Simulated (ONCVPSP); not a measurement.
# gadolinium: excitation energies, all-electron against ONCV

ONCVPSP 4.0.1 input, shortened (lines: element, Z, core and valence counts, functional; n l f; lmax; l rc ep ncon nbas qcut; lloc lpopt rc5 dvloc0; l nproj debl; icmod fcfact rcfact), PBE, scalar-relativistic:

```
  Gd 64.00    9    5        4      upf
    1    0    2.00
    2    0    2.00
    2    1    6.00
    3    0    2.00
    3    1    6.00
    3    2   10.00
    4    0    2.00
    4    1    6.00
    4    2   10.00
    4    3    7.00
    5    0    2.00
    5    1    6.00
    5    2    1.00
    6    0    2.00
    3
    0    2.20    0.00    5   10    4.30
    1    2.10    0.00    4    7    8.20
    2    2.30    0.00    4    7    4.80
    3    1.25    0.00    4    9   11.20
    3    5    1.25    0.00
    0    3    1.20
    1    2    1.10
    2    2    0.90
    3    0    3.80
    0    0.00    0.00
```

Energies are relative to the spin-unpolarised reference configuration 4f7 5s2 5p6 5d1 6s2; without spin polarisation the order of configurations can differ from experiment. Not all tests gave a result: 1 of 4 tests not solved or not reliable.

| valence configuration | charge | ΔE all-electron (eV) | error AE − PS (meV) |
| --- | --- | --- | --- |
| 4f7 5s2 5p6 5d1 6s1 | +1 | 6.645 | -2.3 |
| 4f7 5s2 5p6 5d1 6s0 | +2 | 18.745 | -8.3 |
| 4f7 5s2 5p5 5d1 6s2 | +1 | 32.301 | -32 |

Levels in the configuration 4f7 5s2 5p6 5d1 6s0:

```csv
level,all-electron (eV),pseudo (eV)
4f,-22.465,-22.560
5s,-63.517,-63.549
5p,-40.983,-40.978
5d,-15.178,-15.168
```

Note: ghosts flagged at negative energy: s at -209.9 eV, p at -62.9 eV; GHOST(+) flagged for d at 146.7 eV, s at 318.3 eV. A true bound ghost makes a file unfit for plane-wave use.

Timing: the ONCVPSP run behind this took 7.4 s (wall time) on one thread (processor not recorded).
